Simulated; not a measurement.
The dubnium ion Db+, configuration [Rn] 5f14 6d2 7s2. All-electron calculation, Dirac Kohn-Sham, PBE, spin-unpolarised, spherical densities, finite nucleus; open shells are shared between the two j in proportion to 2j + 1; Fermi nuclear charge, rms radius 5.96 fm (estimated from 0.836 A^(1/3) + 0.57 fm). Program: a radial shooting solver on a logarithmic mesh with Libxc functionals.

Radial electron density D(r) = 4 pi r^2 rho(r):

r (bohr),D(r) (e/bohr)
0.002288,110.0
0.003125,138.2
0.004269,162.9
0.00588,177.6
0.008032,175.9
0.01097,161.9
0.01499,152.6
0.02048,167.7
0.0282,200.7
0.03853,206.4
0.05264,177.9
0.07191,182.0
0.09904,210.3
0.1353,166.6
0.1848,143.7
0.2525,157.6
0.345,93.01
0.4751,60.52
0.649,56.05
0.8867,34.34
1.211,17.89
1.655,7.597
2.279,2.951
3.113,1.293
4.253,0.3622
5.811,0.04285
7.939,0.001533

D(r) has 5 maxima, at r = 0.00663, 0.0344, 0.0982, 0.235, 0.536 bohr, and minima at 0.0149, 0.0603, 0.171, 0.475 bohr, inside which lie 2.17, 10.67, 30.39, 63.74 electrons.

The calculation behind this needed 0.19 s (wall time) on one thread (processor not recorded).
